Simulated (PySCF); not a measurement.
Species: C₉H₁₀O₂.
Numbering: `[CH3:1][CH2:2][O:3][C:4](=[O:5])[c:6]1[cH:7][cH:8][cH:9][cH:10][cH:11]1`

Geometry (GFN2-xTB, Å), atoms numbered from 1 in this order:
```xyz
21
C9H10O2 angstrom
C      3.476    0.276   -0.376
C      2.717    0.400    0.938
O      1.316    0.549    0.716
C      0.615   -0.572    0.495
O      1.100   -1.678    0.516
C     -0.817   -0.296    0.224
C     -1.643   -1.366   -0.112
C     -2.979   -1.150   -0.391
C     -3.498    0.134   -0.333
C     -2.680    1.201    0.004
C     -1.342    0.992    0.282
H      3.174   -0.631   -0.894
H      4.543    0.229   -0.178
H      3.267    1.132   -1.013
H      3.015    1.299    1.482
H      2.888   -0.486    1.559
H     -1.216   -2.357   -0.151
H     -3.618   -1.979   -0.655
H     -4.542    0.305   -0.554
H     -3.087    2.200    0.050
H     -0.699    1.817    0.545
```

Definitions: NICS(0) = −σiso at the ring centroid; NICS(1) = −σiso and NICS(1)zz = −σzz at ±1 Å along the ring normal z. Level: GIAO PBE0/pcSseg-1 (PySCF, non-relativistic, gas phase) on the GFN2-xTB geometry, one conformer.

Ring bond lengths (Å), with Mayer bond orders in brackets: C6–C7 1.393 (1.42), C7–C8 1.382 (1.43), C8–C9 1.386 (1.42), C9–C10 1.386 (1.43), C10–C11 1.382 (1.43), C11–C6 1.392 (1.37).

Question: What do the NICS probes read (ppm)?

Answer: 
```csv
ring,type,NICS(0),"NICS(1), two faces","NICS(1)zz, two faces",rms pucker (Å),"centre to ring atoms, mean (Å)"
C6–C7–C8–C9–C10–C11,6-membered carbocycle; formal bonds all aromatic,-8.5,-11.4 / -11.4,-28.2 / -28.2,0.00,1.39
```

Question: What do they say, and how far can they be read as aromaticity?

Answer: 
- C6–C7–C8–C9–C10–C11: mean NICS(1)zz -28.2 ppm, shielded. The ring is flat and has no four-coordinate atom; by the NICS criterion it is aromatic.

Question: How equal are the bonds by HOMA? HOMA takes Krygowski's 1993 parameters.

Answer: 
- C6–C7–C8–C9–C10–C11: HOMA 0.99 = 1 − EN − GEO, with mean bond length 1.387 Å, EN = α(Ropt − mean)² = 0.000 and GEO = α × variance = 0.005. The geometric and the magnetic index point the same way.

Question: What is the mean of the two in-plane components of NICS at the first NICS(1) probe listed for ring C6–C7–C8–C9–C10–C11, 1 Å off the ring?

Answer: The isotropic value is a third of the trace: (3 × -11.4 − (-28.2))/2 = -3.0 ppm.

Question: List the ring angles and the Hirshfeld charges of the ring atoms.

Answer: 
- C6–C7–C8–C9–C10–C11: C6 119.8° (-0.023 e), C7 120.1° (-0.037 e), C8 119.9° (-0.045 e), C9 120.1° (-0.037 e), C10 120.2° (-0.047 e), C11 119.8° (-0.043 e); sum 720.0° against 720° for a flat convex ring.

Question: What are the shieldings of the ring atoms and their hydrogens in the same run (means over atoms taken as equivalent)?

Answer: 
| atoms | environment | σ isotropic (ppm) |
| --- | --- | --- |
| C6 | substituted aromatic carbon | 51.6 |
| C7 (×2) | aromatic CH carbon | 50.1 |
| C8 (×2) | aromatic CH carbon | 53.4 |
| C9 | aromatic CH carbon | 48.2 |
| H17 (×2) | aromatic hydrogen | 23.14 |
| H18 (×2) | aromatic hydrogen | 23.97 |
| H19 | aromatic hydrogen | 23.90 |

Run time: the PBE0/pcSseg-1 NMR shielding run behind this (21 atoms in its input) took 89 s of wall time on one thread (processor not recorded).
